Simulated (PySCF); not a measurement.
PySCF was given this input:
```python
from pyscf import gto, scf

mol = gto.M(
    atom='''
N    -0.000000   -0.000000   -0.435395
N     0.000000    0.000000    0.644830
H    -0.000000   -0.000000   -1.466046
''',
    basis='def2-qzvp',
    charge=1,
    spin=0,
    verbose=4,
)

mf = scf.RHF(mol)
mf = mf.density_fit(auxbasis='def2-universal-jkfit')
mf.kernel()
mf.analyze()
```

### Question
What is the computed total energy (DF-HF/def2-QZVP in PySCF)?

### Answer
-109.188116 Ha

### Question
What nuclear repulsion energy does DF-HF/def2-QZVP give?

### Answer
29.3529 Eh

### Question
Give the HOMO-LUMO gap at the level DF-HF/def2-QZVP.

### Answer
21.70 eV

### Question
Estimate the HOMO energy that DF-HF/def2-QZVP returns for this input.

### Answer
-26.72 eV
